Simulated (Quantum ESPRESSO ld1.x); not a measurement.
Task: These are the eigenvalues of the occupied orbitals of an atom or ion with whole-number occupations (hartree). Calculated with ld1.x of Quantum ESPRESSO 7.5: Dirac Kohn-Sham, PBEsol, spin-unpolarised, spherical densities, point nucleus.

| orbital | eigenvalue |
|---|---|
| 1s1/2 | -4726.30 |
| 2s1/2 | -897.491 |
| 2p1/2 | -866.295 |
| 2p3/2 | -692.023 |
| 3s1/2 | -229.901 |
| 3p1/2 | -215.781 |
| 3p3/2 | -175.173 |
| 3d3/2 | -153.312 |
| 3d5/2 | -145.286 |
| 4s1/2 | -60.2995 |
| 4p1/2 | -53.8724 |
| 4p3/2 | -43.0543 |
| 4d3/2 | -32.9776 |
| 4d5/2 | -31.0200 |
| 4f5/2 | -17.7476 |
| 4f7/2 | -17.2190 |
| 5s1/2 | -13.9449 |
| 5p1/2 | -11.3715 |
| 5p3/2 | -8.67295 |
| 5d3/2 | -4.93015 |
| 5d5/2 | -4.52813 |
| 6s1/2 | -2.32945 |
| 6p1/2 | -1.56863 |
| 6p3/2 | -1.12860 |
| 5f5/2 | -0.54662 |
| 5f7/2 | -0.49546 |
| 7s1/2 | -0.38725 |

Which element is it, and in what charge state? The configuration may be excited. Open shells, if any, fill j = l - 1/2 first.

Result: Z = 96, curium, charge +1: Cm+ in [Rn] 5f7 7s2. The list shows which subshells hold electrons but not how many an open one holds; the 1s level, -4726.3 hartree, gives Z - s = 97.2 by -(Z - s)^2/2, which with screening and relativity narrows Z to a few neighbours, and the depths of the outer levels then fix element, charge and occupations together.

The run behind this needed 1.1 s of wall time on one thread (processor not recorded).
